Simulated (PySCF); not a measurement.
Metal–ligand bonds in Hf(F)3–Y. All species are isolated molecules in the gas phase. One relaxed conformer stands for each flexible species; it need not be the lowest. Multiplicities are imposed; where one is given, others were not computed. Strings in code marks are SMILES.

Computed with PySCF with PBE-D3(BJ)/def2-TZVP // PBE-D3(BJ)/def2-SVP. All candidates: neutral, multiplicity 1. 

The HOMO comes out as -7.99 eV, the HOMO–LUMO gap comes out as 5.71 eV and the LUMO is -2.28 eV.

Q: Say which member has these values.
(A) [Hf(F)3(Br)]
(B) [Hf(F)3(N(CH3)2)]
(C) [Hf(F)3(OCH3)]
(D) [Hf(F)3(NH2)]

A: A, [Hf(F)3(Br)]. The others give [Hf(F)3(OCH3)]: -7.51 eV, 6.25 eV, -1.26 eV; [Hf(F)3(NH2)]: -6.68 eV, 5.11 eV, -1.57 eV; [Hf(F)3(N(CH3)2)]: -5.73 eV, 4.29 eV, -1.44 eV
